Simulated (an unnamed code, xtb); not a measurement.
Ranking isomers of CH5AlBeO2

5 gas-phase structures of CH5AlBeO2, found in a search over its isomers (lower ones may exist). Each was relaxed with GFN2-xTB:

A. `[BeH][O][AlH][O]C`, a singlet
B. `[CH3][Be][O][AlH][OH]`, a singlet
C. `[BeH][O][Al]([CH3])[OH]`, a singlet
D. a singlet given by its coordinates
E. a singlet given by its coordinates

E (Å):

```yaml
atoms:
  - { symbol: C, position_ang: [0.7810, 2.0915, 0.0762] }
  - { symbol: Al, position_ang: [0.2248, 0.5698, -1.0860] }
  - { symbol: Be, position_ang: [-1.7784, -1.6421, -0.2897] }
  - { symbol: O, position_ang: [-0.8527, -0.5992, -0.6246] }
  - { symbol: O, position_ang: [-2.6634, -2.6320, 0.0492] }
  - { symbol: H, position_ang: [1.2848, 1.7582, 0.9902] }
  - { symbol: H, position_ang: [0.7632, 0.3682, -2.5136] }
  - { symbol: H, position_ang: [1.4725, 2.7561, -0.4471] }
  - { symbol: H, position_ang: [-3.2738, -3.3103, 0.2775] }
  - { symbol: H, position_ang: [-0.0682, 2.7017, 0.4026] }
```

Close contacts (Å): C1–Al2 1.99, Al2–O4 1.66, Be3–O4 1.43, Be3–O5 1.37, C1–H6 1.10, C1–H8 1.09, C1–H10 1.10, Al2–H7 1.54, O5–H9 0.94.

D (Å):

```yaml
atoms:
  - { symbol: C, position_ang: [-1.5255, 1.7570, -0.4880] }
  - { symbol: Al, position_ang: [2.4522, -1.6547, 2.0697] }
  - { symbol: Be, position_ang: [0.3451, 0.1608, 0.7244] }
  - { symbol: O, position_ang: [-0.5894, 0.9529, 0.1246] }
  - { symbol: O, position_ang: [1.3284, -0.6834, 1.3574] }
  - { symbol: H, position_ang: [3.1953, -1.1667, 3.3222] }
  - { symbol: H, position_ang: [-2.4427, 1.7847, 0.1081] }
  - { symbol: H, position_ang: [-1.1359, 2.7746, -0.5883] }
  - { symbol: H, position_ang: [-1.7603, 1.3675, -1.4837] }
  - { symbol: H, position_ang: [2.7450, -3.0390, 1.4697] }
```

Close contacts (Å): C1–O4 1.38, Al2–O5 1.65, Be3–O4 1.36, Be3–O5 1.44, C1–H7 1.09, C1–H8 1.09, C1–H9 1.09, Al2–H6 1.54, Al2–H10 1.54.

Which do you expect lowest at r2SCAN-D4/def2-SVP, and how would the others follow?

Calculated order at r2SCAN-D4/def2-SVP: E (0.0), B (17.4), C (21.1), D (86.4), A (112.1) kJ/mol. Less than 1 kcal/mol parts B and C, so the order within that pair means little. CCSD(T)/def2-SVP + ΔMP2/def2-TZVPP after further relaxation puts B lowest instead.

Energies above the lowest of each column, in kJ/mol; the last columns are at PBE0-D3(BJ)/def2-SVP geometries and were run for some of them only (a dash: not run or not comparable):

| structure | GFN2-xTB | HF/STO-3G | r2SCAN-D4/def2-SVP | PBE0-D3(BJ)/def2-SVP | CCSD(T)/def2-SVP + ΔMP2/def2-TZVPP |
| --- | --- | --- | --- | --- | --- |
| E | 102.5 | 0.0 | 0.0 | 0.0 | 8.4 |
| B | 81.2 | 110.4 | 17.4 | 8.0 | 0.0 |
| C | 32.5 | 68.7 | 21.1 | 15.4 | 0.4 |
| D | 72.9 | 33.7 | 86.4 | – | – |
| A | 0.0 | 106.0 | 112.1 | – | – |

CCSD(T)/def2-SVP + ΔMP2/def2-TZVPP puts B lowest of those it was run on, with C within 1 kcal/mol; GFN2-xTB picks A, HF/STO-3G picks E, r2SCAN-D4/def2-SVP picks E, PBE0-D3(BJ)/def2-SVP picks E. CCSD(T)/def2-SVP + ΔMP2/def2-TZVPP orders those it was run on as B (0.0), C (0.4), E (8.4) kJ/mol. Less than 1 kcal/mol parts B and C, so the order within that pair means little. Flexible structures stand in one conformer each, not always the lowest. Frequencies (PBE0-D3(BJ)/def2-SVP) were run for B, C, E alone. The ΔMP2 step shifts differences by up to 14.3 kJ/mol, which makes them less sure. ΔMP2 is the change of the MP2 energy from the smaller to the larger basis.

Over these structures GFN2-xTB departs from r2SCAN-D4/def2-SVP by 58.6 kJ/mol on average once a common shift is removed. The r2SCAN-D4/def2-SVP energy: about 1.6 s on a shared host (unnamed code).

Hardware for the timed runs behind this: 2 threads of Arm Neoverse V2. The machines were shared with other jobs. The unnamed code was a development build.
